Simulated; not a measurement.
One change: `F/C=[CH]/[GeH3]` becomes `[CH3][InH]/[CH]=C\F`.

PBE0-D4/def2-TZVP geometries, multiplicity 1. Each molecule was computed in one conformer, which needn't be the lowest.

Elements past krypton have def2 core potentials. Scalar relativity is left out up to krypton.

```
                               property  `F/C=[CH]/[GeH3]`
     LUMO energy (PBE0/def2-TZVPP) / eV              -0.11
  HOMO–LUMO gap (B3LYP/def2-TZVPP) / eV               7.19
   HOMO–LUMO gap (PBE0/def2-TZVPP) / eV               7.66
HOMO–LUMO gap (ωB97M-V/def2-TZVPP) / eV              12.03
    HOMO energy (B3LYP/def2-TZVPP) / eV              -7.54
    HOMO–LUMO gap (PBE/def2-TZVPP) / eV               5.43
```

Task: Give the same properties after the change, and the shifts. (Best estimate.)

Result: the program gave:
| property | `[CH3][InH]/[CH]=C\F` | shift |
| --- | --- | --- |
| LUMO energy (PBE0/def2-TZVPP) / eV | -1.55 | -1.44 |
| HOMO–LUMO gap (B3LYP/def2-TZVPP) / eV | 5.51 | -1.68 |
| HOMO–LUMO gap (PBE0/def2-TZVPP) / eV | 6.00 | -1.66 |
| HOMO–LUMO gap (ωB97M-V/def2-TZVPP) / eV | 9.69 | -2.34 |
| HOMO energy (B3LYP/def2-TZVPP) / eV | -7.34 | 0.20 |
| HOMO–LUMO gap (PBE/def2-TZVPP) / eV | 4.09 | -1.34 |

With PBE0 the HOMO rises by 0.22 eV and the LUMO falls by 1.44 eV, so the gap narrows by about 1.66 eV. PBE moves the HOMO by 0.15 eV and ωB97M-V by 0.26 eV.

B3LYP here is the variant with VWN-RPA as its local correlation; programs differ in this.

Positive LUMOs are unbound, so they and the gaps depend on the basis.

Wall-clock times of runs on species here (9 to 11 atoms): PBE0-D4/def2-TZVPP single point (2 runs), 1.7 to 4.2 s each; wB97M-V/def2-TZVPP single point (2 runs), 7 to 14 s each; B97M-V/def2-TZVPP single point, 12 s; PBE0-D4/def2-TZVP relaxation (2 runs), 13 s to 2.5 min each; PBE0-D4/def2-TZVP vibrational analysis, 3.4 min. They ran on 4 threads of Arm Neoverse V1 or Arm Neoverse V2. The hosts were shared, so the times are rough. The program was a development build.
